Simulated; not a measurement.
Program: an electronic-structure code.

The input (input.yaml):

```yaml
crystal:
  periodic: [false, false, false]
  atoms:
    - { symbol: Si, position_ang: [-0.835651, 0.737674, 1.832128] }
    - { symbol: F, position_ang: [-0.977951, -0.603366, 0.940742] }
    - { symbol: H, position_ang: [-1.052311, 1.961528, 1.061511] }
    - { symbol: H, position_ang: [-1.882889, 0.591207, 2.85871] }
    - { symbol: Cl, position_ang: [0.935689, 0.732153, 2.879415] }
    - { symbol: H, position_ang: [0.756806, 0.093029, -0.953494] }
    - { symbol: "N", position_ang: [1.057692, 0.844914, -0.346051] }
    - { symbol: H, position_ang: [-0.709039, -1.579372, -0.996812] }
    - { symbol: "N", position_ang: [-0.437677, -1.856635, -1.930672] }
    - { symbol: H, position_ang: [1.223585, 1.658995, -0.923602] }
    - { symbol: H, position_ang: [1.948844, 0.5739, 0.048935] }
    - { symbol: H, position_ang: [0.54622, -2.084534, -1.922183] }
    - { symbol: H, position_ang: [-0.573419, -1.069394, -2.548425] }
basis:
  gaussian: { orbitals: def2-SVP }
hamiltonian:
  xc: { name: BHLYP }
neb:
  order_check: false
  images: 7
  f_tol: 0.05
  max_iterations: 6
  final_atoms:
    - { symbol: Si, position_ang: [-0.35661067, 1.13062194, 1.56196743] }
    - { symbol: F, position_ang: [-1.14840241, -1.97346946, -0.04514331] }
    - { symbol: H, position_ang: [-1.48096731, 1.46473586, 0.67619516] }
    - { symbol: H, position_ang: [-0.80111342, 0.68601645, 2.89244126] }
    - { symbol: Cl, position_ang: [0.74613543, 2.864319, 1.85549291] }
    - { symbol: H, position_ang: [1.01478968, -0.89400031, -2.69240862] }
    - { symbol: "N", position_ang: [0.54451616, -0.14160424, 0.81850488] }
    - { symbol: H, position_ang: [-0.53254499, -1.40996762, 0.39601] }
    - { symbol: "N", position_ang: [0.35728484, -0.40146895, -2.1022869] }
    - { symbol: H, position_ang: [0.75287288, -0.03458458, -0.18234504] }
    - { symbol: H, position_ang: [1.35313096, -0.49306767, 1.31232577] }
    - { symbol: H, position_ang: [-0.1090973, 0.27787904, -2.6877733] }
    - { symbol: H, position_ang: [-0.34009485, -1.07531047, -1.80277825] }
  initial_path: idpp
  optimiser: cg
```

Command:

```bash
$ dft run input.yaml --threads 2 --pin off --max-ram 3072MiB --backend cpu --events-out ev --progress --plain --runs-dir out
```

Problem. What happens when this is run?

Solution. The program refused the input.

```
Error: YAML parse error: error: line 41 column 14: unknown variant `cg`, expected one of quadratic_models, fire, lbfgs
  --> <input>:41:14
   |
39 |     - { symbol: H, position_ang: [-0.34009485, -1.07531047, -1.80277825] }
40 |   initial_path: idpp
41 |   optimiser: cg
   |              ^ unknown variant `cg`, expected one of quadratic_models, fire, lbfgs
```

Timing: the BHLYP/def2-SVP path search behind this (13 atoms in its input) lasted 0.02 s of wall time on 2 threads of Arm Neoverse V2. The host was shared with other jobs. The program was a development build.
